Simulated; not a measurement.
```yaml
crystal:
  periodic: [false, false, false]
  atoms:
    - {symbol: C, position_ang: [-0.084737, -0.310426, -1.481404]}
    - {symbol: C, position_ang: [0.200558, 0.732515, -2.278132]}
    - {symbol: Cu, position_ang: [-0.084999, -0.310481, 0.401426]}
    - {symbol: N, position_ang: [-0.086371, -0.314674, 2.374488]}
    - {symbol: H, position_ang: [-0.372190, -1.218421, 2.754600]}
    - {symbol: H, position_ang: [-0.725910, 0.383357, 2.757591]}
    - {symbol: H, position_ang: [0.838193, -0.111240, 2.757673]}
    - {symbol: H, position_ang: [-0.338044, -1.238533, -2.023473]}
    - {symbol: H, position_ang: [0.470949, 1.721917, -1.885608]}
    - {symbol: H, position_ang: [0.182541, 0.665985, -3.377150]}
basis:
  gaussian: {orbitals: def2-TZVP}
hamiltonian: {xc: {name: B97M-V}}
scf: {omitted_lower_state_checks: [starts]}
output: {forces: true}
```

```sh
$ dft run in.yaml --threads 2 --pin off --events-out ev --progress --plain --max-ram 4352MiB
```

It prints (some lines left out):

```
Functional definition: B97M-V
1232 factors; their error is unknown
mean field evaluation 1: about -48278.7064 eV, gradient 9.1e1 eV
mean field evaluation 2: about -47899.6656 eV, gradient 5.9e2 eV
mean field evaluation 4: about -48289.9005 eV, gradient 7.4e1 eV
mean field evaluation 8: about -48294.7385 eV, gradient 5.6e-1 eV
mean field evaluation 16: about -48294.6841 eV, gradient 1.3e-3 eV
mean field -48294.68406470 eV, -1774.7969040652 hartree, gradient 4.3e-5 eV, S^2 0.000000; 0 other end points of the search recorded, 0 dependent functions left out
reference -48294.68414465 eV, -1774.7969070033 hartree; 27, 27 occupied and 147, 147 virtual orbitals, 1232 factors
Total energy: -48294.68414465 eV, -1774.7969070033 hartree
Atom 0 at    -0.084737    -0.310426    -1.481404 Å, force     0.028347     0.097659    -0.400560 eV/Å
Atom 1 at     0.200558     0.732515    -2.278132 Å, force     0.001419     0.007375     0.019617 eV/Å
Atom 2 at    -0.084999    -0.310481     0.401426 Å, force    -0.007113    -0.025955    -0.090368 eV/Å
Atom 3 at    -0.086371    -0.314674     2.374488 Å, force     0.003711     0.010044     0.411908 eV/Å
Atom 4 at    -0.372190    -1.218421     2.754600 Å, force     0.111294     0.353907    -0.148764 eV/Å
Atom 5 at    -0.725910     0.383357     2.757591 Å, force     0.251946    -0.276047    -0.148485 eV/Å
Atom 6 at     0.838193    -0.111240     2.757673 Å, force    -0.365067    -0.080905    -0.148856 eV/Å
Atom 7 at    -0.338044    -1.238533    -2.023473 Å, force     0.092353     0.341088     0.216615 eV/Å
Atom 8 at     0.470949     1.721917    -1.885608 Å, force    -0.125767    -0.458629    -0.181184 eV/Å
Atom 9 at     0.182541     0.665985    -3.377150 Å, force     0.008879     0.031464     0.470077 eV/Å
Dipole moment:    -0.022400    -0.081452     1.426896 e Å
Checks for a lower state left out: starts
```

Hardware: 2 threads of Arm Neoverse V1 on a shared host. Wall time 15 s.
